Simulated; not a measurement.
Species: Zn+. Configuration: [Ne] 3s2 3p4 3d10 4s1 4d2 (not the ground configuration). All-electron calculation, scalar-relativistic Kohn-Sham, PBEsol, spin-unpolarised, spherical densities, finite nucleus; Fermi nuclear charge, rms radius 3.9283 fm. Program: a radial shooting solver on a logarithmic mesh with Libxc functionals.

Local quantities along the radius. ELF = 1/(1 + alpha^2) is the electron localisation function; alpha = (tau - tau_W)/tau_unif compares the Pauli kinetic energy density with that of the uniform gas. tau is taken from the large components.

r (bohr)	ELF	alpha
0.004001	1.000	0.01872
0.005336	1.000	0.02059
0.007117	0.999	0.02365
0.009569	0.999	0.02884
0.01276	0.999	0.03756
0.01702	0.997	0.05359
0.0227	0.993	0.08601
0.03052	0.974	0.1629
0.04071	0.888	0.3553
0.0543	0.588	0.8379
0.07242	0.299	1.531
0.09737	0.363	1.324
0.1299	0.667	0.7069
0.1732	0.803	0.4950
0.231	0.671	0.7000
0.3106	0.269	1.648
0.4143	0.339	1.397
0.5525	0.660	0.7177
0.737	0.702	0.6512
0.9908	0.504	0.9914
1.322	0.209	1.945
1.763	0.099	3.020
2.351	0.083	3.318
3.161	0.072	3.594
4.216	0.072	3.584
5.623	0.043	4.730
7.499	0.009	10.26
10.08	0.001	42.09
13.45	0.000	368.5

On this mesh the ELF has minima near r = 0.084, 0.36 bohr, which separate the shells, and maxima near 0.17 (0.80), 0.64 (0.71).

The run behind this took 0.13 s of wall time on one thread (processor not recorded).
